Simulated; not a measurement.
`CB(C)C=S` + `CCC(C)C(C)C` → `CC[C@@H](C)[C@H](C)CC` + `CBC=S`  (formal exchange of groups at a C–B bond)

Calculated with an electronic-structure code (gas phase, PBE0-D4/def2-TZVP geometries, no zero-point term in ΔE). CCSD(T)/CBS is the MP2 limit (def2-TZVPP, def2-QZVPP) plus CCSD(T) − MP2 in def2-TZVPP, frozen cores. DFT in def2-TZVPP. B3LYP here is the variant with VWN-RPA as its local correlation; programs differ in this. One conformer a species, not always the lowest.

(1) Is it downhill or uphill in electronic energy at CCSD(T)/CBS, and by how much? (Best estimate.)

(2) What do these levels give: PBE0-D4, B3LYP-D4, ωB97X-V, B2PLYP, PBE, PBE0, HF/def2-TZVPP, MP2/def2-TZVPP, SCS-MP2/def2-TZVPP, CCSD(T)/def2-TZVPP, MP2/def2-QZVPP, SCS-MP2/def2-QZVPP? (Best estimate.)

Largest T1 diagnostic among the species: 0.019.

## Answers

(1) The program gave: Uphill: ΔE = +0.53 eV.

(2) The calculation gave: PBE0-D4 0.53, B3LYP-D4 0.57, ωB97X-V 0.55, B2PLYP 0.56, PBE 0.51, PBE0 0.54, HF/def2-TZVPP 0.69, MP2/def2-TZVPP 0.51, SCS-MP2/def2-TZVPP 0.53, CCSD(T)/def2-TZVPP 0.52, MP2/def2-QZVPP 0.52, SCS-MP2/def2-QZVPP 0.54 eV.

In def2-TZVPP, CCSD(T) changes the Hartree–Fock value by −0.17 eV (the triples alone add −0.04 eV) and MP2 changes it by −0.18 eV.

Wall times of runs on species here (9 to 26 atoms): PBE0-D4/def2-TZVPP single point (4 runs), 1.8 to 12 s each on 2 to 6 threads, plus one NVIDIA H100 GPU for 2 of the runs; PBE0-D4/def2-TZVP vibrational analysis, 98 s on 2 threads. They ran on Arm Neoverse V1 or Arm Neoverse V2 (where recorded). Some hosts and some GPUs were shared, and the program was a development build.
